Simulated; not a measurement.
Consider the substitution at a C–Se bond: `C=C[Se][SiH2]O` + `S[Si](Cl)(Cl)Cl` → `C=CS[Si](Cl)(Cl)Cl` + `O[SiH2][SeH]`.

Isolated molecules relaxed with PBE0-D4/def2-TZVP; ΔE leaves out vibrations. CCSD(T)/CBS adds triple-zeta CCSD(T) − MP2 to the extrapolated MP2 energy (def2 sets, frozen cores). Functionals use def2-TZVPP. B3LYP here is the variant with VWN-RPA as its local correlation; programs differ in this. For Se outer-core shells are correlated without core-valence functions, which leaves a few kJ/mol of doubt a bond. Scalar relativity is left out up to krypton. Each species was taken in one conformer, which may not be the lowest.

`C=C[Se][SiH2]O`:

Z-matrix (Å, degrees):
```
Si
O 1 1.646
Se 1 2.271 2 114.4
H 1 1.486 2 112.1 3 -116.7
H 1 1.478 2 104.7 3 120.8
H 2 0.959 1 117.0 3 52.8
C 3 1.907 1 99.3 2 68.2
C 7 1.325 3 127.6 1 -25.3
H 7 1.085 3 111.4 1 154.6
H 8 1.084 7 123.1 3 -1.6
H 8 1.085 7 119.7 3 178.7
```

`S[Si](Cl)(Cl)Cl`:

Cartesian coordinates in Å:
```
S 1.747 0.027 0.154
Si -0.312 -0.006 -0.280
Cl -0.460 -0.013 -2.302
Cl -1.232 -1.653 0.476
Cl -1.281 1.618 0.468
H 1.538 0.027 1.484
```

`C=CS[Si](Cl)(Cl)Cl`:

Z-matrix (Å, degrees):
```
Si
Cl 1 2.028
Cl 1 2.033 2 109.2
S 1 2.108 2 104.1 3 -121.3
Cl 1 2.032 2 109.5 3 117.6
C 4 1.760 1 105.9 2 -178.4
C 6 1.325 4 130.5 1 -4.2
H 6 1.086 4 109.2 1 175.9
H 7 1.083 6 119.2 4 179.9
H 7 1.082 6 123.9 4 -0.1
```

`O[SiH2][SeH]`:

Cartesian coordinates in Å:
```
O -0.167 1.546 -0.494
Si 0.553 0.143 -0.039
Se -0.684 -1.073 1.444
H -1.094 1.513 -0.736
H 0.818 -0.744 -1.199
H 1.802 0.546 0.640
H -1.228 -1.931 0.384
```

| level | ΔE (kJ/mol) | difference from CCSD(T)/CBS |
| --- | --- | --- |
| PBE-D4 | 2.7 | -3.6 |
| PBE0-D4 | 3.4 | -2.9 |
| B3LYP-D4 | 3.2 | -3.1 |
| PBE | 5.0 | -1.3 |
| r2SCAN | 4.4 | -1.9 |
| MP2/def2-TZVPP | 9.3 | 3.0 |
| CCSD/def2-TZVPP | 10.1 | 3.8 |
| CCSD(T)/def2-TZVPP | 9.3 | 3.0 |
| HF/def2-QZVPP | 8.7 | 2.4 |
| CCSD/CBS(def2) | 7.1 | 0.8 |
| CCSD(T)/CBS | 6.3 | 0 |

Largest T1 diagnostic among the species: 0.011.

The D4 term adds −3.5 kJ/mol with B3LYP and −2.2 kJ/mol with PBE0; it sums over pairs of atoms, weighted by their polarisabilities, and B3LYP, whose exchange is more repulsive, gets the larger term.

CCSD(T)/CBS has its own doubt, a few kJ/mol and more with outer-core shells, so smaller differences from it don't rank the levels.

Wall-clock times of runs on species here (6 to 11 atoms): PBE-D4/def2-TZVPP single point (4 runs), 2.2 to 6.5 s each on 2 to 4 threads, plus one NVIDIA H100 GPU for one of the runs; B3LYP-D4/def2-TZVPP single point (4 runs), 3.9 to 6 s each on 2 to 4 threads, plus one NVIDIA H100 GPU for one of the runs; PBE0-D4/def2-TZVP relaxation (4 runs), 23 to 47 s each on 2 to 4 threads, plus one NVIDIA H100 GPU for one of the runs; PBE0-D4/def2-TZVP vibrational analysis (2 runs), 97 to 98 s each on 2 to 4 threads. They ran on various AMD EPYC and Arm Neoverse processors. The hosts and some GPUs were shared, and the program was a development build.
